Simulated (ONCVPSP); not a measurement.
# Building the ONCV potential for scandium (PBEsol, scalar-relativistic).

ONCVPSP 4.0.1 input, shortened (lines: element, Z, core and valence counts, functional; n l f; lmax; l rc ep ncon nbas qcut; lloc lpopt rc5 dvloc0; l nproj debl; icmod fcfact rcfact), PBEsol, scalar-relativistic:

```
  Sc 21.00    3    4  -116133      upf
    1    0    2.00
    2    0    2.00
    2    1    6.00
    3    0    2.00
    3    1    6.00
    3    2    1.00
    4    0    2.00
    2
    0    1.90    0.00    4    8    8.20
    1    1.55    0.00    4    8    8.20
    2    1.60    0.00    3    7    8.40
    4    4    1.10    2.00
    0    2    1.60
    1    2    2.70
    2    3    3.10
    0    0.00    0.00
```

All-electron outer shells of the reference configuration (PBEsol, scalar-relativistic, ld1.x):

| shell | level (eV) | outermost node (bohr) | outermost maximum (bohr) |
| --- | --- | --- | --- |
| 2p | -387.95 | – | 0.23 |
| 3s | -54.88 | 0.42 | 0.92 |
| 3p | -33.55 | 0.39 | 0.97 |
| 4s | -4.19 | 1.33 | 3.10 |
| 3d | -3.25 | – | 1.10 |

Calculated quality:

```json
{
  "Cutoffs needed": "28 Ha and 32 Ha (the cutoffs (Ha) at which the residual kinetic energy of the hardest occupied pseudo-wave falls to 1 and 0.1 mHa per electron)",
  "Ghost test": "no bound ghost flagged; no localised positive-energy state flagged",
  "Configuration tests": "1 of 4 tests not solved or not reliable"
}
```

Generation and tests took about 2.8 s on one core of a shared server CPU.
